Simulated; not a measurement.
Abridged output of a molecular run:

```
Functional definition: HF
889 factors; integrals over basis functions are off by at most 1.1e-3 eV
mean field evaluation 1: about -22656.2185 eV, gradient 3.9e1 eV
mean field evaluation 2: about -22656.2954 eV, gradient 3.9e1 eV
mean field evaluation 4: about -22659.4639 eV, gradient 2.8e0 eV
mean field evaluation 8: about -22659.5030 eV, gradient 2.0e-1 eV
mean field -22659.50322276 eV, -832.7213842734 hartree, gradient 2.0e-6 eV, S^2 0.000000; 0 other end points of the search recorded, 0 dependent functions left out
13 core orbitals not correlated: weight in the atoms' cores, before any rotation towards them, 1.000 or more for the frozen orbitals, at most 0.000 for the correlated occupied ones
reference -22659.50322276 eV, -832.7213842734 hartree; 14, 14 occupied and 66, 66 virtual orbitals, 889 factors
second order -18.30647883 eV of doubles, -0.00000000 eV of singles
cycle   1  -18.66418824 eV  change   -3.6e-1 eV  update   1.0e-1
cycle   2  -19.09106942 eV  change   -4.3e-1 eV  update   2.9e-2
cycle   3  -19.20711491 eV  change   -1.2e-1 eV  update   1.6e-2
cycle   4  -19.20246182 eV  change    4.7e-3 eV  update   4.0e-3
cycle   5  -19.19986365 eV  change    2.6e-3 eV  update   1.6e-3
cycle   6  -19.20007841 eV  change   -2.1e-4 eV  update   5.9e-4
cycle   7  -19.19982390 eV  change    2.5e-4 eV  update   1.8e-4
cycle   8  -19.19978660 eV  change    3.7e-5 eV  update   7.0e-5
cycle   9  -19.19981357 eV  change   -2.7e-5 eV  update   2.2e-5
perturbative correction -0.52552284 eV, -0.0193126081 hartree
Total energy: -22679.22855917 eV, -833.4462770161 hartree
```

Its atoms:

Cartesian coordinates in Å:
```
F -0.0662 -2.0347 2.2783
Al -0.2070 -1.0291 0.9926
N 0.7213 0.2974 0.3222
C -0.1600 0.5719 -0.8047
S -1.5409 -0.6618 -0.6576
H 1.5402 0.8713 0.4160
H -0.6062 1.5700 -0.7711
H 0.3186 0.4150 -1.7757
```

Problem. Which basis set was used?
A. cc-pV(Q+d)Z
B. def2-QZVPP
C. def2-SVPD
D. def2-SVP

Solution. D. It gives 93 functions.

Problem. Write the keys of the input that set method, charge and spin (a neutral closed shell needs none for the last two).

Solution. 
```yaml
correlation: {method: ccsd_t}
```

Wall-clock time of a run on this molecule (8 atoms): CCSD(T)/def2-SVP single point, 3.8 s. It ran on 2 threads of Arm Neoverse V2. The host was shared, so the time is rough. The program was a development build.
